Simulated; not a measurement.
Reactions of H₇NSSi₂, SMILES `N[SiH2][SiH2]S`.

Isolated molecules relaxed with PBE0-D4/def2-TZVP; ΔE leaves out vibrations. CCSD(T)/CBS adds triple-zeta CCSD(T) − MP2 to the extrapolated MP2 energy (def2 sets, frozen cores). This one scheme is used for every species. DFT in def2-TZVPP. B3LYP here is the variant with VWN-RPA as its local correlation; programs differ in this. No spin–orbit coupling; open shells (•) take unrestricted orbitals. For Se outer-core shells are correlated without core-valence functions, which leaves a few kJ/mol of doubt a bond. Scalar relativity is left out up to krypton. One conformer a species, not always the lowest.

```tsv
reaction	MP2/CBS(def2) (kJ/mol)	ωB97M-V (kJ/mol)	B3LYP-D4 (kJ/mol)	CCSD(T)/CBS(def2) (kJ/mol)
`N[SiH2][SiH2]S` + `C=CC(C)(C)C` → `C=C[SiH2][SiH2]S` + `CC(C)(C)N`	76	70	68	70
`N[SiH2][SiH2]S` + H₂O → `O[SiH2][SiH2]S` + NH₃	-39	-43	-43	-40
`N[SiH2][SiH2]S` + `O[SiH](O)N[SiH3]` → `O[SiH2][SiH2]S` + `N[SiH](O)N[SiH3]`	8	7	6	8
`N[SiH2][SiH2]S` + H–F → `F[SiH2][SiH2]S` + NH₃	-76	-82	-83	-79
`N[SiH2][SiH2]S` + H₂Se → `N[SiH2][SiH2][SeH]` + H₂S	-13	-9	-10	-12
`N[SiH2][SiH2]S` → `N[SiH2]`• + `[SiH2]S`•	326	319	297	322
`N[SiH2][SiH2]S` + `C=CS` → `C=CS[SiH2]N` + `[SiH3]S`	-82	-75	-69	-73
```

Largest T1 diagnostic: 0.016, for `[SiH2]S`•.

Wall times of runs on species here (2 to 18 atoms): PBE0-D4/def2-TZVPP single point (19 runs), 0.15 to 6.5 s each on 2 to 4 threads, plus one NVIDIA H100 GPU for one of the runs; PBE0-D4/def2-TZVP vibrational analysis (14 runs), 0.8 s to 5.1 min each on 2 to 4 threads. They ran on various AMD EPYC, Arm Neoverse and Intel Xeon processors (where recorded). Some hosts and some GPUs were shared, and the program was a development build.
